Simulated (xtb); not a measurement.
C₄H₁₀O₂, singlet, at a GFN2-xTB geometry; GFN2-xTB run with xtb.

Starting point, a job that works:

The xtb input:
```
$ xtb mol.xyz --gfn 2 --chrg 0 --uhf 0 --json

# file mol.xyz
16

C      2.54950472     0.54334797    -0.24605806
O      1.38345909    -0.09997987     0.19559518
C      0.23988357     0.24045846    -0.55972664
C     -0.95499430    -0.50342354     0.04806535
C     -2.24478646    -0.19004403    -0.69843881
O     -1.11983341    -0.13106068     1.39642165
H      2.45241018     1.63403526    -0.17660422
H      3.35582024     0.20771282     0.40294336
H      2.78045923     0.27681584    -1.28466438
H      0.06530137     1.32623464    -0.51216537
H      0.37389487    -0.04723821    -1.61269568
H     -0.74305430    -1.58420892    -0.01046806
H     -2.44188471     0.87797047    -0.66031259
H     -2.17127461    -0.50778994    -1.73444189
H     -3.06987896    -0.70923108    -0.22025609
H     -0.24844409    -0.16800953     1.80947925
```

It converges to -21.78143 Eh.

Edit:
```diff
-$ xtb mol.xyz --gfn 2 --chrg 0 --uhf 0 --json
+$ xtb mol.xyz --gfn 2 --chrg 0 --uhf 0 --charge=0 --json
```

Q: Predict the outcome of the edited job.

A: An option is misspelt. The program ignores the option; the run is otherwise unchanged.

Edit:
```diff
 # file mol.xyz
-16
+15
-H      2.45241018     1.63403526    -0.17660422
```

Q: What happens when this is run?

A: The line of atom 7 (H) was lost. The run ends without an error, but with the wrong result: -21.18390 Eh against -21.78143 Eh for the correct input (375.0 kcal/mol). Signs: gap 9.26 eV in place of 11.38 eV; gradient norm 0.059 Eh/bohr in place of 0.000 Eh/bohr.

Edit:
```diff
 # file mol.xyz
-16
+17
```

Q: Predict the outcome of the edited job.

A: The first line of the XYZ file counts one atom too many. The program stops before any SCF cycle: `-1- Error: Atom number missmatch in xyz file`.

Edit:
```diff
-$ xtb mol.xyz --gfn 2 --chrg 0 --uhf 0 --json
+$ xtb mol.xyz --gfn 2 --chrg 1 --uhf 0 --json
```

Q: What does the program do after this edit?

A: The charge was typed as 1. The run ends without an error, but with the wrong result: -21.26964 Eh against -21.78143 Eh for the correct input (321.2 kcal/mol). Signs: gradient norm 0.050 Eh/bohr in place of 0.000 Eh/bohr.
